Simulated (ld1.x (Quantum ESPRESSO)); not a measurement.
## Cm: ultrasoft pseudisation with LDA (PZ), scalar-relativistic reference atom.

```
Element                 : Cm
Generator               : ld1.x (Quantum ESPRESSO) 7.5
Type                    : ultrasoft
Functional              : LDA (PZ)
Relativity              : scalar-relativistic
Frozen core             : [Xe] 4f14 5d10
Valence charge          : 18
Reference configuration : 5f7 6s2 6p6 6d1 7s1 7p0 (charge +1)
Partial waves           : 6s (bound): rcut 1.70, rcutus 2.00 bohr; 7s (bound): rcut 1.70, rcutus 2.00 bohr; 6p (bound): rcut 2.35, rcutus 2.85 bohr; 7p (bound, empty): rcut 2.35, rcutus 2.85 bohr; 6d (bound): rcut 2.35, rcutus 2.60 bohr; 6d channel at 1 Ry: rcut 2.35, rcutus 2.60 bohr; 5f (bound): rcut 0.90, rcutus 1.00 bohr; 5f channel at 4.3 Ry: rcut 0.90, rcutus 1.00 bohr
Local potential         : all-electron potential smoothed inside 0.85 bohr (lloc = -1)
Core correction         : a·sin(br)/r model core, default radius (core density twice the valence density)
Augmentation charge     : PSQ, inside the norm-conserving radii
```

All-electron outer shells of the reference configuration (LDA (PZ), scalar-relativistic, ld1.x):

```csv
shell,level (eV),outermost node (bohr),outermost maximum (bohr)
5p,-253.93,0.38,0.65
5d,-127.53,0.40,0.73
6s,-62.80,0.71,1.23
6p,-32.60,0.82,1.49
5f,-13.42,0.40,0.91
7s,-10.19,1.60,3.07
6d,-8.10,0.98,2.19
7p,-5.63,2.03,4.20
```

Q: Does the generator finish with these settings?

A: No. ld1.x (Quantum ESPRESSO) 7.5 stopped with "chargeps: negative rho": the spherical valence density built from the smooth waves and the augmentation charge turned negative at some radius.

Run time: the calculation behind this lasted 0.18 s of wall time on one thread (processor not recorded).
